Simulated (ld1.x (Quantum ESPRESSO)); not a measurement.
# Transferability test, TM potential for lanthanum

La (Z = 57), norm-conserving Troullier–Martins (Kleinman–Bylander form), made with ld1.x (Quantum ESPRESSO) 7.5 (PBEsol, fully relativistic). Core [Xe], reference 4f0 5d1 6s1.5 6p0.5. Waves: 6p (bound): rc 3.50 bohr; 5d (bound): rc 3.50 bohr; 4f (bound, empty): rc 0.90 bohr; 6s (bound): rc 3.10 bohr. Local part: the s channel. Core correction: a·sin(br)/r model core, default radius (core density twice the valence density).

Open shells are filled in proportion to 2j + 1 (rel_dist='average').

Energies are relative to the spin-unpolarised reference configuration 4f0 5d1 6s1.5 6p0.5; without spin polarisation the order of configurations can differ from experiment.

| valence configuration | charge | ΔE all-electron (eV) | error AE − PS (meV) |
| --- | --- | --- | --- |
| 4f0 5d1 6s2 6p0 | 0 | -1.190 | -0.8 |
| 4f0 5d1 6s1 6p0 | +1 | 4.809 | -0.7 |
| 4f0 5d1 6s0 6p0 | +2 | 15.655 | -47 |
| 4f0 5d0 6s2 6p0 | +1 | 5.209 | -28 |
| 4f0 5d2 6s1 6p0 | 0 | -0.379 | -47 |
| 4f0 5d1 6s0 6p2 | 0 | 3.691 | -11 |
| 4f0 5d1 6s1 6p1 | 0 | 1.210 | -1.0 |

Levels in the configuration 4f0 5d0 6s2 6p0:

```json
{"level": "6s j=1/2", "all-electron (eV)": "-9.289", "pseudo (eV)": "-9.292"}
```

Run time: the calculation behind this took 1.9 s of wall time on one thread (processor not recorded).
